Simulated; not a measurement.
Reaction (ligand exchange at a B–C bond): `BC#CC` + `CCN[SiH3]` → `BN([SiH3])CC` + `C#CC`

Program: an electronic-structure code. Geometries: PBE0-D4/def2-TZVP. ΔE: electronic, gas phase. CCSD(T)/CBS adds triple-zeta CCSD(T) − MP2 to the extrapolated MP2 energy (def2 sets, frozen cores). This one scheme is used for every species. DFT in def2-TZVPP. B3LYP here is the variant with VWN-RPA as its local correlation; programs differ in this. HSE06 is defined as in plane-wave codes. One conformer a species, not always the lowest.

```csv
level,ΔE (kcal/mol),difference from CCSD(T)/CBS
HSE06-D4,-18.6,2.7
BHLYP-D4,-19.4,1.9
PBE,-17.1,4.2
revPBE,-15.5,5.8
B3LYP,-17.1,4.2
r2SCAN0,-18.4,2.9
MP2/def2-TZVPP,-21.8,-0.5
CCSD/def2-TZVPP,-21.1,0.2
MP2/def2-QZVPP,-21.6,-0.3
SCS-MP2/def2-QZVPP,-21.0,0.3
CCSD(T)/CBS,-21.3,0
```

Largest T1 diagnostic among the species: 0.013.

In def2-TZVPP, CCSD(T) changes the Hartree–Fock value by −4.8 kcal/mol (the triples alone add −0.5 kcal/mol) and MP2 changes it by −5.0 kcal/mol. The D4 term adds −1.9 kcal/mol with B3LYP and −1.0 kcal/mol with PBE0; it sums over pairs of atoms, weighted by their polarisabilities, and B3LYP, whose exchange is more repulsive, gets the larger term. At CCSD(T), def2-SVP lies −2.5 kcal/mol from the extrapolated value and def2-TZVPP −0.3 kcal/mol.

CCSD(T)/CBS has its own doubt, a few kJ/mol and more with outer-core shells, so smaller differences from it don't rank the levels.

Wall times of runs on species here (7 to 15 atoms): BHLYP-D4/def2-TZVPP single point (4 runs), 0.8 to 11 s each; CCSD(T)/def2-SVP single point (4 runs), 0.45 to 15 s each; MP2/def2-QZVPP single point (3 runs), 6 to 62 s each; PBE0-D4/def2-TZVP vibrational analysis (4 runs), 21 s to 7.2 min each. They ran on 2 to 4 threads of various AMD EPYC and Arm Neoverse processors. The hosts were shared, and the program was a development build.
